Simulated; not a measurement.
Reactions of CH₆BBrSi, SMILES `C[SiH2]BBr`.

Computed with an electronic-structure code on PBE0-D4/def2-TZVP structures; ΔE is electronic, products minus reactants. CCSD(T)/CBS is the MP2 limit (def2-TZVPP, def2-QZVPP) plus CCSD(T) − MP2 in def2-TZVPP, frozen cores. This one scheme is used for every species. DFT in def2-TZVPP. For Br outer-core shells are correlated without core-valence functions, which leaves a few kJ/mol of doubt a bond. Scalar relativity is left out up to krypton. Each species was taken in one conformer, which may not be the lowest.

| reaction | CCSD(T)/CBS(def2) (kJ/mol) |
| --- | --- |
| `C[SiH2]BBr` + CH₃OH → `OCBBr` + `C[SiH3]` | -25 |
| `C[SiH2]BBr` + PH₃ → `C[SiH2]P` + `BBr` | -35 |
| `C[SiH2]BBr` + `[CH3][ZnH]` → `C[SiH2][BH][ZnH]` + `CBr` | ? |
| `C[SiH2]BBr` + `BOC[SiH2]Cl` → `Cl[SiH2]BBr` + `BOC[SiH2]C` | 3 |
| `C[SiH2]BBr` → `BC([SiH3])Br` | 117 |

Fill in the missing values. (Estimate.)

Computed: `C[SiH2]BBr` + `[CH3][ZnH]` → `C[SiH2][BH][ZnH]` + `CBr`: +156.2 kJ/mol.

Largest T1 diagnostic: 0.014, for `[CH3][ZnH]`.

Wall-clock times of runs on species here (4 to 14 atoms): PBE0-D4/def2-TZVPP single point (14 runs), 0.65 to 4 s each; CCSD(T)/def2-TZVPP single point (12 runs), 1 s to 4.8 min each. They ran on 2 to 4 threads of various Arm Neoverse and Intel Xeon processors (where recorded). Some hosts were shared, and the program was a development build.
